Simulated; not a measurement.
A geometry optimisation was started from the structure below. C4H8Cl2 (intended: SMILES CC(CCl)CCl), bond C1-C2 stretched by 0.9 A.

```xyz
14

C      0.0498     1.8681     1.0153
C     -0.1412    -0.0180    -0.5129
C      1.2268    -0.6987    -0.7300
Cl     1.8994    -1.4128     0.7652
C     -1.2233    -1.0002    -0.0262
Cl    -1.5786    -2.2460    -1.2544
H      0.3137     1.5261     2.0385
H      0.8291     2.5751     0.6592
H     -0.9146     2.4175     1.0648
H     -0.4702     0.3892    -1.4947
H      1.9547     0.0451    -1.1184
H      1.1392    -1.4994    -1.4936
H     -0.9164    -1.4965     0.9182
H     -2.1683    -0.4495     0.1689
```
Charge 0, spin multiplicity 1.

**Question.** Where does a relaxation with B3LYP (VWN5)-D3(BJ)/def2-TZVP, restricted as run take it?

**Answer.** After 9 energy evaluations the energy has fallen by 72.8 kcal/mol and the intended bonds are there. Against the start: Newly counted as bonds: C1–C2 (2.44 → 1.53 Å). The end point (C1): minimum.

Final geometry:
```xyz
14

C      0.0085     1.3461     0.6737
C     -0.1144     0.2059    -0.3398
C      1.2167    -0.4786    -0.6178
Cl     1.9252    -1.2658     0.8527
C     -1.1990    -0.7631     0.1087
Cl    -1.5697    -2.0128    -1.1445
H      0.2909     0.9690     1.6572
H      0.7713     2.0598     0.3576
H     -0.9367     1.8827     0.7695
H     -0.4242     0.6276    -1.3031
H      1.9575     0.2405    -0.9591
H      1.1069    -1.2688    -1.3547
H     -0.9005    -1.3042     1.0033
H     -2.1324    -0.2383     0.2962
```

Bonds are judged by distance (1.2 times the sum of covalent radii, 1.32 for bridging hydrogen, 1.5 where pieces are held stiffly; atoms across a flat four-ring of two O, N, S or halogen bridges, and doubly bridged s-block atoms, are not joined).
